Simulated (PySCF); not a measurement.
Geometry (Å), X unknown:
```
atom      x      y      z
  C1   1.62   0.62   0.38
  C2   0.55   0.11   0.14
  C3  -0.72  -0.51  -0.13
  X4  -2.18   0.88  -0.95
  H5   2.57   1.08   0.59
  H6  -1.19  -0.91   0.78
  H7  -0.64  -1.31  -0.88
```

Total charge 0, multiplicity 1, PBE0-D3(BJ)/def2-SVP geometry.

GIAO shieldings of the other atoms, PBE, x2c-TZVPall-2c with free s on X and pcSseg-1 elsewhere, two-component X2C with screened spin–orbit coupling, gas phase (PySCF).

| atoms | spin-free (ppm) | with spin–orbit (ppm) |
| --- | --- | --- |
| C1 | 98.9 | 100.7 |
| C2 | 95.0 | 95.8 |
| C3 | 164.4 | 202.7 |
| H5 | 28.79 | 28.88 |
| H6/H7 | 27.53 | 27.41 |

The difference holds spin–orbit coupling.

Question: What is X, and roughly what is its own shielding with spin–orbit coupling?

Answer: X is iodine (I); σ = 4592 ppm at X4. The compound is 3-Iodopropyne (C#CCI, C₃H₃I).

Run times: of two timed runs behind this (inputs of 7 atoms), the shorter took 9.4 s of wall time and the longer 37 s, on one thread of Arm Neoverse V2. The hosts were shared with other jobs.
